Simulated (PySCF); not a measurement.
PySCF input for FH₃LiN, SMILES [NH3]->[Li][F] (connectivity only; charge and spin as stated), neutral, multiplicity 1, PBE/def2-TZVPD. Geometry optimised at B3LYP-D3(BJ)/def2-TZVP.

```python
import numpy as np
from pyscf import gto, scf, dft, lo
from pyscf.data import radii
from pyscf.prop.polarizability import rks as pol

mol = gto.M(
    atom='''
    N    -0.00000000   -0.00000000   -1.71636004
    H     0.81472543    0.47038195   -2.09947976
    H    -0.00000000   -0.94076389   -2.09947976
    H    -0.81472543    0.47038195   -2.09947976
    Li    0.00000000    0.00000000    0.33286550
    F    -0.00000000   -0.00000000    1.92381811
    ''',
    basis='def2-TZVPD',
    charge=0,
    spin=0,
    symmetry=True,
    max_memory=1600,
    verbose=4,
)
mf = dft.RKS(mol, xc='pbe').density_fit(auxbasis='def2-universal-jkfit')
mf.grids.level = 3
mf.conv_tol = 1e-10
mf.max_cycle = 100
mf.kernel()
mf.analyze()

# [left out here: the lines that compute and print the populations, bond orders and multipoles]
```

Program output:

```
[...]
Two-electron Energy =                  103.136695803386417
Two-electron Coulomb Energy =          123.390396059775227
DFT Exchange-Correlation Energy =      -20.253700256388811
HOMO-LUMO gap [eV] =                     3.698601805587770
Wave-function symmetry = A'
occupancy for each irrep:     A'   A"
                               9    2
**** MO energy ****
MO #1 (A' #1), energy= -24.0702694674148 occ= 2
MO #2 (A' #2), energy= -14.0382358508582 occ= 2
MO #3 (A' #3), energy= -1.78861197210003 occ= 2
MO #4 (A' #4), energy= -0.872893909531007 occ= 2
MO #5 (A' #5), energy= -0.852845500680522 occ= 2
MO #6 (A' #6), energy= -0.487578251035071 occ= 2
MO #7 (A" #1), energy= -0.487578061718285 occ= 2
MO #8 (A' #7), energy= -0.324591887508024 occ= 2
MO #9 (A' #8), energy= -0.207933496371831 occ= 2
MO #10 (A' #9), energy= -0.197714092683284 occ= 2
MO #11 (A" #2), energy= -0.197714092650638 occ= 2
MO #12 (A' #10), energy= -0.0617929821688215 occ= 0
MO #13 (A" #3), energy= 0.00178124382408668 occ= 0
MO #14 (A' #11), energy= 0.00178144039227674 occ= 0
MO #15 (A' #12), energy= 0.0134384038859361 occ= 0
MO #16 (A" #4), energy= 0.043636164084188 occ= 0
MO #17 (A' #13), energy= 0.0436362682762812 occ= 0
MO #18 (A' #14), energy= 0.0647718370215258 occ= 0
MO #19 (A" #5), energy= 0.086083320922023 occ= 0
MO #20 (A' #15), energy= 0.0860833331743405 occ= 0
MO #21 (A" #6), energy= 0.0918461886008906 occ= 0
MO #22 (A' #16), energy= 0.0918470473196146 occ= 0
MO #23 (A' #17), energy= 0.0945205021893564 occ= 0
MO #24 (A' #18), energy= 0.133131214840958 occ= 0
MO #25 (A' #19), energy= 0.158063620396219 occ= 0
MO #26 (A' #20), energy= 0.169239211231816 occ= 0
MO #27 (A" #7), energy= 0.169239233817977 occ= 0
MO #28 (A' #21), energy= 0.229452010347318 occ= 0
MO #29 (A" #8), energy= 0.240742590016248 occ= 0
MO #30 (A' #22), energy= 0.240742682233896 occ= 0
MO #31 (A" #9), energy= 0.250965533405853 occ= 0
MO #32 (A' #23), energy= 0.250965810936476 occ= 0
MO #33 (A" #10), energy= 0.258016348685463 occ= 0
MO #34 (A' #24), energy= 0.26172750170193 occ= 0
MO #35 (A' #25), energy= 0.29889164792251 occ= 0
MO #36 (A' #26), energy= 0.33142357310502 occ= 0
MO #37 (A" #11), energy= 0.331424577215457 occ= 0
MO #38 (A' #27), energy= 0.370188959029708 occ= 0
MO #39 (A" #12), energy= 0.370189912809223 occ= 0
MO #40 (A' #28), energy= 0.411244822611854 occ= 0
MO #41 (A' #29), energy= 0.415388150946504 occ= 0
MO #42 (A" #13), energy= 0.49922790382984 occ= 0
MO #43 (A' #30), energy= 0.499228214861879 occ= 0
MO #44 (A' #31), energy= 0.522078731016198 occ= 0
MO #45 (A" #14), energy= 0.522078984969994 occ= 0
MO #46 (A' #32), energy= 0.53948219538198 occ= 0
MO #47 (A' #33), energy= 0.553576557071799 occ= 0
MO #48 (A" #15), energy= 0.553577429959847 occ= 0
MO #49 (A' #34), energy= 0.66777894210351 occ= 0
MO #50 (A" #16), energy= 0.710826049433141 occ= 0
MO #51 (A' #35), energy= 0.710829220208417 occ= 0
MO #52 (A' #36), energy= 0.716187435463993 occ= 0
MO #53 (A" #17), energy= 0.761735077626648 occ= 0
MO #54 (A' #37), energy= 0.761735229443108 occ= 0
MO #55 (A' #38), energy= 0.79501098099659 occ= 0
MO #56 (A' #39), energy= 0.839037937250244 occ= 0
MO #57 (A' #40), energy= 0.850696881319272 occ= 0
MO #58 (A" #18), energy= 0.85069704997258 occ= 0
MO #59 (A' #41), energy= 0.938941592115462 occ= 0
MO #60 (A' #42), energy= 1.20662930981901 occ= 0
MO #61 (A" #19), energy= 1.20663173212854 occ= 0
MO #62 (A' #43), energy= 1.23208822516712 occ= 0
MO #63 (A" #20), energy= 1.27767577162723 occ= 0
MO #64 (A' #44), energy= 1.27767844349933 occ= 0
MO #65 (A' #45), energy= 1.3667369862224 occ= 0
MO #66 (A" #21), energy= 1.5465413596537 occ= 0
MO #67 (A' #46), energy= 1.69612406617123 occ= 0
MO #68 (A" #22), energy= 1.6961268382737 occ= 0
MO #69 (A' #47), energy= 1.84458268175346 occ= 0
MO #70 (A' #48), energy= 1.9515309755559 occ= 0
MO #71 (A' #49), energy= 2.05679971380143 occ= 0
MO #72 (A" #23), energy= 2.05680101078375 occ= 0
MO #73 (A' #50), energy= 2.13482066675765 occ= 0
MO #74 (A" #24), energy= 2.27989831550765 occ= 0
MO #75 (A' #51), energy= 2.27989951624146 occ= 0
MO #76 (A" #25), energy= 2.28970838959124 occ= 0
MO #77 (A' #52), energy= 2.28971159849298 occ= 0
MO #78 (A' #53), energy= 2.3017458022344 occ= 0
MO #79 (A' #54), energy= 2.33227206088399 occ= 0
MO #80 (A" #26), energy= 2.33227206381638 occ= 0
MO #81 (A' #55), energy= 2.54565424852543 occ= 0
MO #82 (A" #27), energy= 2.57786279110911 occ= 0
MO #83 (A' #56), energy= 2.57786666243164 occ= 0
MO #84 (A' #57), energy= 2.67152706866885 occ= 0
MO #85 (A' #58), energy= 2.98594539856797 occ= 0
MO #86 (A' #59), energy= 3.16293967424625 occ= 0
MO #87 (A" #28), energy= 3.16294362954928 occ= 0
MO #88 (A' #60), energy= 3.3426896144139 occ= 0
MO #89 (A" #29), energy= 3.34268961853908 occ= 0
MO #90 (A' #61), energy= 3.45656928013782 occ= 0
MO #91 (A' #62), energy= 3.89623611291117 occ= 0
MO #92 (A' #63), energy= 4.14526183489727 occ= 0
MO #93 (A" #30), energy= 4.14526299305678 occ= 0
MO #94 (A' #64), energy= 4.19213244614048 occ= 0
MO #95 (A" #31), energy= 4.25050330407226 occ= 0
MO #96 (A" #32), energy= 4.59535250520576 occ= 0
MO #97 (A' #65), energy= 4.59535752730973 occ= 0
MO #98 (A' #66), energy= 4.65870697764499 occ= 0
MO #99 (A" #33), energy= 4.7428076674094 occ= 0
MO #100 (A' #67), energy= 4.74282233309678 occ= 0
MO #101 (A' #68), energy= 5.26135902524054 occ= 0
MO #102 (A" #34), energy= 5.26136589293015 occ= 0
MO #103 (A' #69), energy= 5.66260820035156 occ= 0
MO #104 (A' #70), energy= 5.87251544171554 occ= 0
MO #105 (A" #35), energy= 5.87251545412219 occ= 0
MO #106 (A' #71), energy= 6.29106646949924 occ= 0
MO #107 (A" #36), energy= 6.88837413817293 occ= 0
MO #108 (A' #72), energy= 6.88841948688451 occ= 0
MO #109 (A" #37), energy= 6.89686249150426 occ= 0
MO #110 (A' #73), energy= 6.89686263663223 occ= 0
MO #111 (A' #74), energy= 6.90466912659779 occ= 0
MO #112 (A" #38), energy= 6.90466912733065 occ= 0
MO #113 (A' #75), energy= 7.05735058300176 occ= 0
MO #114 (A" #39), energy= 8.43615313280404 occ= 0
MO #115 (A' #76), energy= 8.43627559337607 occ= 0
MO #116 (A" #40), energy= 8.46947871246338 occ= 0
MO #117 (A' #77), energy= 8.46947874675925 occ= 0
MO #118 (A' #78), energy= 8.59455712057762 occ= 0
MO #119 (A' #79), energy= 14.5465003570306 occ= 0
MO #120 (A' #80), energy= 31.5550286822534 occ= 0
MO #121 (A' #81), energy= 56.7122141000289 occ= 0
 ** Mulliken pop on meta-lowdin orthogonal AOs  **
 ** Mulliken pop  **
pop of  0 N 1s            1.99989
pop of  0 N 2s            1.37272
pop of  0 N 3s            0.00322
pop of  0 N 4s            0.00108
pop of  0 N 5s            0.00097
pop of  0 N 6s            0.00054
pop of  0 N 2px           1.25481
pop of  0 N 2py           1.25481
pop of  0 N 2pz           1.73027
pop of  0 N 3px           0.00126
pop of  0 N 3py           0.00126
pop of  0 N 3pz           0.01405
pop of  0 N 4px           0.00021
pop of  0 N 4py           0.00021
pop of  0 N 4pz           0.00052
pop of  0 N 3dxy          0.00044
pop of  0 N 3dyz          0.00206
pop of  0 N 3dz^2         0.00137
pop of  0 N 3dxz          0.00206
pop of  0 N 3dx2-y2       0.00044
pop of  0 N 4dxy          0.00018
pop of  0 N 4dyz          0.00028
pop of  0 N 4dz^2         0.00028
pop of  0 N 4dxz          0.00028
pop of  0 N 4dx2-y2       0.00018
pop of  0 N 5dxy          0.00032
pop of  0 N 5dyz          0.00084
pop of  0 N 5dz^2         0.00045
pop of  0 N 5dxz          0.00084
pop of  0 N 5dx2-y2       0.00032
pop of  0 N 4f-3          0.00083
pop of  0 N 4f-2          0.00004
pop of  0 N 4f-1          0.00005
pop of  0 N 4f+0          0.00059
pop of  0 N 4f+1          0.00005
pop of  0 N 4f+2          0.00004
pop of  0 N 4f+3          0.00000
pop of  1 H 1s            0.74157
pop of  1 H 2s            0.00412
pop of  1 H 3s            0.00384
pop of  1 H 2px           0.00077
pop of  1 H 2py           0.00027
pop of  1 H 2pz           0.00342
pop of  1 H 3px           0.00027
pop of  1 H 3py           0.00047
pop of  1 H 3pz           0.00125
pop of  2 H 1s            0.74157
pop of  2 H 2s            0.00412
pop of  2 H 3s            0.00384
pop of  2 H 2px           0.00001
pop of  2 H 2py           0.00103
pop of  2 H 2pz           0.00342
pop of  2 H 3px           0.00057
pop of  2 H 3py           0.00017
pop of  2 H 3pz           0.00125
pop of  3 H 1s            0.74158
pop of  3 H 2s            0.00412
pop of  3 H 3s            0.00384
pop of  3 H 2px           0.00077
pop of  3 H 2py           0.00027
pop of  3 H 2pz           0.00342
pop of  3 H 3px           0.00027
pop of  3 H 3py           0.00047
pop of  3 H 3pz           0.00125
pop of  4 Li 1s           1.99876
pop of  4 Li 2s           0.14437
pop of  4 Li 3s           0.00071
pop of  4 Li 4s           0.00100
pop of  4 Li 5s           0.00013
pop of  4 Li 2px          0.01079
pop of  4 Li 2py          0.01079
pop of  4 Li 2pz          0.00507
pop of  4 Li 3px          0.00290
pop of  4 Li 3py          0.00290
pop of  4 Li 3pz          0.01066
pop of  4 Li 4px          0.00026
pop of  4 Li 4py          0.00026
pop of  4 Li 4pz          0.00017
pop of  4 Li 5px          0.00028
pop of  4 Li 5py          0.00028
pop of  4 Li 5pz          0.00387
pop of  5 F 1s            1.99995
pop of  5 F 2s            1.94664
pop of  5 F 3s            0.00228
pop of  5 F 4s            0.00038
pop of  5 F 5s            0.00052
pop of  5 F 6s            0.00042
pop of  5 F 2px           1.96008
pop of  5 F 2py           1.96008
pop of  5 F 2pz           1.96122
pop of  5 F 3px           0.01946
pop of  5 F 3py           0.01946
pop of  5 F 3pz           0.00818
pop of  5 F 4px           0.00107
pop of  5 F 4py           0.00107
pop of  5 F 4pz           0.00053
pop of  5 F 5px           0.00011
pop of  5 F 5py           0.00011
pop of  5 F 5pz           0.00115
pop of  5 F 3dxy          0.00000
pop of  5 F 3dyz          0.00114
pop of  5 F 3dz^2         0.00078
pop of  5 F 3dxz          0.00114
pop of  5 F 3dx2-y2       0.00000
pop of  5 F 4dxy          0.00000
pop of  5 F 4dyz          0.00132
pop of  5 F 4dz^2         0.00012
pop of  5 F 4dxz          0.00132
pop of  5 F 4dx2-y2       0.00000
pop of  5 F 5dxy          0.00000
pop of  5 F 5dyz          0.00115
pop of  5 F 5dz^2         0.00022
pop of  5 F 5dxz          0.00115
pop of  5 F 5dx2-y2       0.00000
pop of  5 F 4f-3          0.00000
pop of  5 F 4f-2          0.00000
pop of  5 F 4f-1          0.00001
pop of  5 F 4f+0          0.00001
pop of  5 F 4f+1          0.00001
pop of  5 F 4f+2          0.00000
pop of  5 F 4f+3          0.00000
 [note: PySCF takes these on meta-Lowdin orbitals]
 ** Mulliken atomic charges  **
charge of    0N =     -0.64775
charge of    1H =      0.24402
charge of    2H =      0.24402
charge of    3H =      0.24402
charge of    4Li =      0.80679
charge of    5F =     -0.89109
Dipole moment(X, Y, Z, Debye):  0.00000, -0.00000, -8.71241
Mulliken charges [-0.7589  0.2647  0.2647  0.2647  0.8412 -0.8764] spin [0. 0. 0. 0. 0. 0.]
lowdin charges [-0.0174  0.0375  0.0375  0.0375  0.6661 -0.7611] spin [0. 0. 0. 0. 0. 0.]
meta_lowdin charges [-0.6478  0.244   0.244   0.244   0.8068 -0.8911] spin [0. 0. 0. 0. 0. 0.]
IAO charges [-0.7669  0.2811  0.2811  0.2811  0.8522 -0.9285] spin [0. 0. 0. 0. 0. 0.]
bond order N1-H2: Mayer 0.978, Wiberg (Lowdin) 1.134
bond order N1-H3: Mayer 0.978, Wiberg (Lowdin) 1.134
bond order H2-H3: Mayer 0.027, Wiberg (Lowdin) 0.132
bond order N1-H4: Mayer 0.978, Wiberg (Lowdin) 1.134
bond order H2-H4: Mayer 0.027, Wiberg (Lowdin) 0.132
bond order H3-H4: Mayer 0.027, Wiberg (Lowdin) 0.132
bond order N1-Li5: Mayer 0.054, Wiberg (Lowdin) 0.222
bond order Li5-F6: Mayer 0.277, Wiberg (Lowdin) 0.709
dipole / D [ 0.     -0.     -8.7124] traceless quadrupole (Buckingham) / D A [[ 3.8752  0.     -0.    ]
 [ 0.      3.8752  0.    ]
 [-0.      0.     -7.7503]]
ESP charges [-0.6085  0.2548  0.2532  0.2548  0.6102 -0.7645]
Isotropic polarizability 25.1091419574
Polarizability anisotropy 3.9777875122
```

Self-consistency was reached.

Cost: around 14 core-seconds (rough).
